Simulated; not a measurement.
Reactions of C$_{2}$H$_{4}$BBr, SMILES `BC(=C)Br`.

Computed with an electronic-structure code on PBE0-D4/def2-TZVP structures; ΔE is electronic, products minus reactants. CCSD(T)/CBS is the MP2 limit (def2-TZVPP, def2-QZVPP) plus CCSD(T) − MP2 in def2-TZVPP, frozen cores. This one scheme is used for every species, atoms too. DFT in def2-TZVPP. Open shells (•) are unrestricted, without spin–orbit coupling. Spin–orbit coupling would lower the free atoms: a little for B, C; clearly for Br. Bonds to As, Br are less sure, by a few kJ/mol each and by 10 to 20 or more in all where they break to atoms, as the def2 sets lack core-valence functions. Scalar relativity is left out up to krypton. Each species was taken in one conformer, which may not be the lowest.

| reaction | LDA (SPW92) (kJ/mol) | B97M-V (kJ/mol) | CCSD(T)/def2-SVP (kJ/mol) | CCSD(T)/CBS(def2) (kJ/mol) |
| --- | --- | --- | --- | --- |
| `BC(=C)Br` + `OB(S)Cl` → `BSB(O)Cl` + `C=CBr` | -51 | -46 | -49 | -46 |
| `BC(=C)Br` + `NCF` → `BC(=C)NCF` + HBr | -35 | -15 | -30 | -10 |
| `BC(=C)Br` + H₂ → `BC=C` + HBr | -60 | -70 | -82 | -65 |
| `BC(=C)Br` → `BrB1CC1` | -114 | -97 | -86 | -77 |
| `BC(=C)Br` + H₂O → `C=C(O)Br` + BH₃ | 89 | 94 | 84 | 106 |
| `BC(=C)Br` + `OC[AsH2]` → `B[AsH]CO` + `C=CBr` | 2 | 6 | 7 | 1 |
| `BC(=C)Br` + CH₃SH → `BSC` + `C=CBr` | -92 | -83 | -85 | -78 |
| `BC(=C)Br` + `N[SiH](F)CF` → `B[C@@H](F)[Si@@H](N)F` + `C=CBr` | -5 | 4 | 6 | 9 |
| `BC(=C)Br` + HCl → `C=C(Cl)Br` + BH₃ | 105 | 107 | 107 | 105 |
| `BC(=C)Br` → B• + Br• + 2 C• + 4 H• | 3386 | 2974 | 2826 | 2956 |

Largest T1 diagnostic: 0.014, for `BSC`.

Wall times of runs on species here (2 to 13 atoms): CCSD(T)/def2-SVP single point (21 runs), 0.1 to 13 s each; CCSD(T)/def2-QZVPP single point (6 runs), 0.15 to 14 s each; MP2/def2-QZVPP single point (15 runs), 6 to 39 s each; PBE0-D4/def2-TZVP vibrational analysis (21 runs), 0.15 s to 3.8 min each. They ran on 2 to 4 threads of various AMD EPYC, Arm Neoverse and Intel Xeon processors (where recorded). Some hosts were shared, and the program was a development build.
